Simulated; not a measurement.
Input (CCSD(T)/aug-cc-pV(D+d)Z):
A basis named .json is the Basis Set Exchange file of that set.

Input:
```yaml
crystal:
  periodic: [false, false, false]
  atoms:
    - {symbol: S, position_ang: [-0.92221320, 0.05614290, 0.47181313]}
    - {symbol: S, position_ang: [0.92278838, 0.05434478, -0.47089818]}
    - {symbol: H, position_ang: [-1.53509157, -0.87361723, -0.28708287]}
    - {symbol: H, position_ang: [1.52588870, -0.89418562, 0.27244361]}
basis:
  gaussian:
    orbitals: aug-cc-pV_D+d_Z.json
magnetization: {spin_polarized: false}
correlation: {method: ccsd_t, electrons: outside_noble_gas}
output: {forces: true}
```

Output:

```
Functional definition: HF
integrals: 0.07 GiB planned
794 factors; integrals over basis functions are off by at most 6.5e-4 eV
mean field: 0.21 GiB planned
mean field evaluation 1: about -21665.9465 eV, gradient 1.2e1 eV
mean field evaluation 2: about -21666.0393 eV, gradient 1.2e1 eV
mean field evaluation 4: about -21666.7334 eV, gradient 1.5e0 eV
mean field evaluation 8: about -21666.7491 eV, gradient 4.8e-5 eV
mean field evaluation 16: about -21666.6000 eV, gradient 1.4e0 eV
mean field -21666.74911316 eV, -796.2383436584 hartree, gradient 1.6e-6 eV, S^2 0.000000; 0 other end points of the search recorded, 0 dependent functions left out
10 core orbitals not correlated
reference -21666.74911316 eV, -796.2383436584 hartree; 7, 7 occupied and 65, 65 virtual orbitals, 794 factors
densities: 0.27 GiB planned
second order -7.92323914 eV of doubles, -0.00000000 eV of singles
coupled cluster: 0.20 GiB planned
cycle   1  -8.60803318 eV  change   -6.8e-1 eV  update   7.0e-2
cycle   2  -8.88055653 eV  change   -2.7e-1 eV  update   2.3e-2
cycle   3  -8.91131680 eV  change   -3.1e-2 eV  update   7.4e-3
cycle   4  -8.91035802 eV  change    9.6e-4 eV  update   2.1e-3
cycle   5  -8.90978470 eV  change    5.7e-4 eV  update   7.0e-4
cycle   6  -8.90962920 eV  change    1.6e-4 eV  update   2.8e-4
cycle   7  -8.90965124 eV  change   -2.2e-5 eV  update   1.0e-4
cycle   8  -8.90966561 eV  change   -1.4e-5 eV  update   3.7e-5
cycle   9  -8.90965943 eV  change    6.2e-6 eV  update   1.4e-5
cycle  10  -8.90965845 eV  change    9.7e-7 eV  update   6.2e-6
cycle  11  -8.90966047 eV  change   -2.0e-6 eV  update   2.7e-6
perturbative correction -0.32307833 eV, -0.0118729095 hartree
the calculation of the forces begins
Total energy: -21675.98185195 eV, -796.5776405509 hartree
Atom 0 at    -0.922213     0.056143     0.471813 Å, force    -0.284463     0.117258     0.318059 eV/Å
Atom 1 at     0.922788     0.054345    -0.470898 Å, force     0.285696     0.119542    -0.316098 eV/Å
Atom 2 at    -1.535092    -0.873617    -0.287083 Å, force    -0.050117    -0.117212    -0.113349 eV/Å
Atom 3 at     1.525889    -0.894186     0.272444 Å, force     0.048884    -0.119588     0.111388 eV/Å
Dipole moment:    -0.001232    -0.236591    -0.001959 e Å
```
